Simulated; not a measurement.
Input (B3LYP-D3(BJ)/def2-TZVP):

Input:
```yaml
crystal:
  periodic: [false, false, false]
  atoms:
    - {symbol: Ge, position_ang: [0.03663835, 0.00608376, 0.66800179]}
    - {symbol: F, position_ang: [1.58627384, -0.92702993, -0.23079678]}
    - {symbol: F, position_ang: [0.05239169, 1.81793572, -0.22383456]}
    - {symbol: F, position_ang: [-1.55020541, -0.87706011, -0.21020608]}
basis:
  gaussian:
    orbitals: def2-TZVP
hamiltonian:
  xc: b3lyp
  dispersion: d3bj
total_charge: -1
relax: {f_tol: 0.002, max_steps: 150}
```

End of the output:

```
reference -64679.31788500 eV, -2376.9210910573 hartree; 30, 30 occupied and 111, 111 virtual orbitals, 857 factors
relax step   6: F+E_penalty+E_count = -64679.40159610 eV  Δ(F+E_penalty+E_count) = -4.840e-5 eV  max|allowed force component| = 1.344e-3 eV/Å  Δτ_max = 0.0020 Å  (22 SCF iters, accepted)
integrals: 0.05 GiB planned
857 factors; their error is unknown
mean field: 0.51 GiB planned
mean field evaluation 64: about -64679.3177 eV, gradient 1.9e-2 eV
mean field -64679.31772368 eV, -2376.9210851289 hartree, gradient 1.3e-5 eV, S^2 0.000000; 1 other end points of the search recorded, 0 dependent functions left out
the calculation of the forces begins
reference -64679.31788500 eV, -2376.9210910573 hartree; 30, 30 occupied and 111, 111 virtual orbitals, 857 factors
Total energy: -64679.40175742 eV, -2376.9241733120 hartree
Atom 0 at     0.036127     0.005851     0.716234 Å, force     0.000011     0.000009    -0.000575 eV/Å
Atom 1 at     1.376850    -0.798998    -0.245853 Å, force    -0.001150     0.000694     0.000202 eV/Å
Atom 2 at     0.052041     1.573251    -0.239743 Å, force    -0.000011    -0.001344     0.000198 eV/Å
Atom 3 at    -1.339919    -0.760175    -0.227473 Å, force     0.001150     0.000641     0.000176 eV/Å
Dipole moment:     0.002964     0.000538     0.438519 e Å
```
